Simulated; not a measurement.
Reactions of CH₈OSiSn (`[SiH3]C[O][SnH3]`).

Gas-phase electronic energies from the program, PBE0-D4/def2-TZVP geometries. CBS: MP2 limit from def2 TZ/QZ plus the TZ coupled-cluster correction, frozen cores. This one scheme is used for every species. DFT in def2-TZVPP. B3LYP here is the variant with VWN-RPA as its local correlation; programs differ in this. def2 core potentials past Kr. For Sn outer-core shells are correlated without core-valence functions, which leaves a few kJ/mol of doubt a bond. Each species was taken in one conformer, which may not be the lowest.

```tsv
reaction	CCSD(T)/CBS(def2) (eV)
`[SiH3]C[O][SnH3]` + `F[SiH3]` → `F[SiH2]C[SiH3]` + `[OH][SnH3]`	-1.29
`[SiH3]C[O][SnH3]` → `O[SiH2][CH2][SnH3]`	-1.90
`[SiH3]C[O][SnH3]` + `CO[SiH](O)F` → `CO[SiH](F)O[SiH3]` + `C[O][SnH3]`	-1.22
`[SiH3]C[O][SnH3]` + `N=C[O][AlH2]` → `[AlH2][O]/C=N\[SiH3]` + `C[O][SnH3]`	?
`[SiH3]C[O][SnH3]` + `BO[SiH2]SC` → `BO[SiH2]S[SiH3]` + `CC[O][SnH3]`	-1.08
`[SiH3]C[O][SnH3]` + H₂O → `OC[O][SnH3]` + SiH₄	?
`[SiH3]C[O][SnH3]` → `CO[SiH2][SnH3]`	-1.11
`[SiH3]C[O][SnH3]` + `N[SiH3]` → `[SiH3]N[SiH3]` + `C[O][SnH3]`	?
`[SiH3]C[O][SnH3]` → `C[O][SnH3]` + `[SiH2]`	2.30
`[SiH3]C[O][SnH3]` + `BO` → `BOC[SiH3]` + `[OH][SnH3]`	-0.03
```

Fill in the missing values. (Estimate.)

The calculation gave: `[SiH3]C[O][SnH3]` + `N=C[O][AlH2]` → `[AlH2][O]/C=N\[SiH3]` + `C[O][SnH3]`: -0.60 eV; `[SiH3]C[O][SnH3]` + H₂O → `OC[O][SnH3]` + SiH₄: +0.40 eV; `[SiH3]C[O][SnH3]` + `N[SiH3]` → `[SiH3]N[SiH3]` + `C[O][SnH3]`: -0.71 eV.

Largest T1 diagnostic: 0.015, for `N=C[O][AlH2]`.

Wall-clock times of runs on species here (3 to 13 atoms): PBE0-D4/def2-TZVPP single point (22 runs), 0.2 to 8 s each on 2 to 4 threads, plus one NVIDIA H100 GPU for one of the runs; CCSD(T)/def2-TZVPP single point (22 runs), 0.3 s to 7.7 min each on 2 to 4 threads, plus one NVIDIA H100 GPU for 2 of the runs. They ran on various AMD EPYC, Arm Neoverse and Intel Xeon processors (where recorded). Some hosts and some GPUs were shared with other jobs. The program was a development build.
